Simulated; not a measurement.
Start from `FC1[SiH2][Se]1` and change one atom or group to get `OC1(F)[SiH2][Se]1`.

PBE0-D4/def2-TZVP geometries, multiplicity 1. Each molecule was computed in one conformer, which needn't be the lowest.

Scalar relativity is left out up to krypton.

```csv
property,`FC1[SiH2][Se]1`
LUMO energy (ωB97M-V/def2-TZVPP) / eV,0.92
HOMO energy (PBE0/def2-TZVPP) / eV,-7.10
HOMO–LUMO gap (PBE0/def2-TZVPP) / eV,6.24
size of the dipole moment (PBE/def2-TZVPP) / D,1.74
LUMO energy (B3LYP/def2-TZVPP) / eV,-1.06
HOMO energy (ωB97M-V/def2-TZVPP) / eV,-9.22
```

Problem. What does the change do to each property? (An estimate is asked.)

Solution. The calculation gave: 
```
                                      property  `OC1(F)[SiH2][Se]1`  shift
         LUMO energy (ωB97M-V/def2-TZVPP) / eV                 0.87  -0.05
            HOMO energy (PBE0/def2-TZVPP) / eV                -6.97   0.13
          HOMO–LUMO gap (PBE0/def2-TZVPP) / eV                 6.07  -0.17
size of the dipole moment (PBE/def2-TZVPP) / D                 0.82  -0.92
           LUMO energy (B3LYP/def2-TZVPP) / eV                -1.11  -0.05
         HOMO energy (ωB97M-V/def2-TZVPP) / eV                -9.11   0.11
```

The zero-point energy changes by 10.9 kJ/mol with +3 modes. Dipoles are sizes alone; their direction can turn.

B3LYP here is the variant with VWN-RPA as its local correlation; programs differ in this.

Spin–orbit coupling is left out; it splits and shifts lone-pair levels of the heavy atoms by tenths of an eV.

Positive LUMOs are unbound, so they and the gaps depend on the basis.

Wall times of runs on species here (7 to 8 atoms): PBE0-D4/def2-TZVPP single point (2 runs), 1.7 to 3.2 s each; B97M-V/def2-TZVPP single point (2 runs), 4.3 to 8.5 s each; wB97M-V/def2-TZVPP single point (2 runs), 5.5 to 11 s each; PBE0-D4/def2-TZVP relaxation (2 runs), 22 to 25 s each; PBE0-D4/def2-TZVP vibrational analysis (2 runs), 82 s to 1.7 min each. They ran on 2 to 4 threads of AMD EPYC 7B13 or Intel Xeon 6975P-C (where recorded). Some hosts were shared with other jobs. The program was a development build.
